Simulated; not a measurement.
The gradient vanishes at this geometry of C2H4AlN (point group C1).

```xyz
8

N      0.3137     1.5522    -0.2453
C     -0.6818     0.7831     0.0598
C     -0.4562    -0.7345     0.1122
Al     1.3571    -0.0005    -0.1690
H     -1.6844     1.2040     0.2910
H     -0.9503    -1.2491    -0.7267
H     -0.7914    -1.2143     1.0442
H      2.9224    -0.3184    -0.1385
```
Charge 0, spin multiplicity 1.

Task: Is this stationary point a minimum or a saddle point for PBE/def2-TZVP, restricted as run? Give the evidence from the Hessian.

Result: Minimum. Harmonic wavenumbers (cm⁻¹): 64, 405, 509, 535, 615, 627, 773, 799, 872, 1022, 1071, 1257, 1366, 1519, 1861, 2876, 2983, 3029.
